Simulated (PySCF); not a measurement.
**Electric field gradients of SMILES CC#[N]->[Hf]([F])([F])([F])([F])<-[N]#CC, C4H6F4HfN2**

Cartesian coordinates in Å; atom numbers follow the order of the lines, from 1:
```xyz
17

Hf    0.0296    0.0061    0.0033
N    -0.0031   -0.0058    2.3670
C     0.0040   -0.0117    3.5179
C     0.0171   -0.0183    4.9638
H     0.5422    0.8749    5.3314
H     0.5426   -0.9146    5.3232
H    -1.0124   -0.0207    5.3485
N    -0.0125    0.0059   -2.3602
C    -0.0345    0.0070   -3.5109
C    -0.0604    0.0112   -4.9566
H    -0.6808   -0.8203   -5.3199
H     0.9620   -0.1094   -5.3423
H    -0.4738    0.9628   -5.3195
F     1.9121    0.0187    0.5195
F    -1.8682    0.0017    0.4559
F     0.0447    1.8964   -0.4814
F     0.0629   -1.8843   -0.4795
```

Level of theory for the field gradients with picture change: PBE0/pcSseg-1 (x2c-TZVPall-2c with s functions decontracted on Hf), 2c X2C, spin–orbit coupling included (SNSO), isolated molecule, Gaussian nuclear model, PBE0-D3(BJ)/def2-SVP geometry (PySCF 2.14.0).

Quadrupole moments (barn): 177Hf 3.37, 14N 0.02044. Density functionals give field gradients at transition metals only roughly, most of all for d10 centres.

(1) Give Vzz, the asymmetry η and eQq/h.

(2) What do the heavy atoms' gradients become without picture change?

## Answers

(1) 
```
nucleus  atoms  Vzz (au)     η  eQq/h (MHz)
  177Hf    Hf1     5.452  0.00       4317.0
    14N  N2/N8    -0.628  0.03        -3.02
```

(2) 
| atoms | with picture change | without |
| --- | --- | --- |
| Hf1 | 5.452 | 5.771 |

Vzz in au. Without picture change the untransformed operator acts on decoupled orbitals, whose amplitude near the nucleus is too large.

Cost: the PySCF run behind this (17 atoms in its input) needed 20 min on one thread of Arm Neoverse V2, with a peak memory of 2.6 GiB. The host was shared with other jobs.
